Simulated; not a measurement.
Reactions of C₂H₉NOSi (`CN(C)[SiH2]O`).

Calculated with an electronic-structure code (gas phase, PBE0-D4/def2-TZVP geometries, no zero-point term in ΔE). CBS: MP2 limit from def2 TZ/QZ plus the TZ coupled-cluster correction, frozen cores. This one scheme is used for every species. No spin–orbit coupling; open shells (•) take unrestricted orbitals. def2 core potentials past Kr. For Te outer-core shells are correlated without core-valence functions, which leaves a few kJ/mol of doubt a bond. Scalar relativity is left out up to krypton. Each species was taken in one conformer, which may not be the lowest.

**Question.** Order these by ΔE at CCSD(T)/CBS, lowest first. (An estimate is asked.)
A. `CN(C)[SiH2]O` → silanol + `C=NC`
B. `CN(C)[SiH2]O` + `CO[SiH](O)O` → `CO[SiH](O)O[SiH2]O` + dimethylamine
C. `CN(C)[SiH2]O` + `[CH3][Zn][TeH]` → `[CH3][Zn][Te]C` + `CN[SiH2]O`
D. `CN(C)[SiH2]O` + CH₃NH₂ → `CN[SiH2]O` + dimethylamine
E. `CN(C)[SiH2]O` + CH₄ → `C[SiH2]N(C)C` + H₂O
F. `CN(C)[SiH2]O` → dimethylamine + `O[SiH]`
G. `CN(C)[SiH2]O` → `C[SiH2]NCO`
H. `CN(C)[SiH2]O` → `C[N]C`• + `O[SiH2]`•

**Answer.** B (-66.2 kJ/mol), C (-23.4 kJ/mol), D (+0.7 kJ/mol), G (+93.7 kJ/mol), E (+111.3 kJ/mol), A (+180.2 kJ/mol), F (+252.6 kJ/mol), H (+432.6 kJ/mol).

Largest T1 diagnostic: 0.016, for `O[SiH]`.

Wall times of runs on species here: PBE0-D4/def2-TZVP vibrational analysis (15 runs), 0.8 s to 4 min each. They ran on 2 to 4 threads of various AMD EPYC, Arm Neoverse and Intel Xeon processors (where recorded), plus one NVIDIA H100 GPU for one of the runs. Some shared hosts and GPUs; development build.
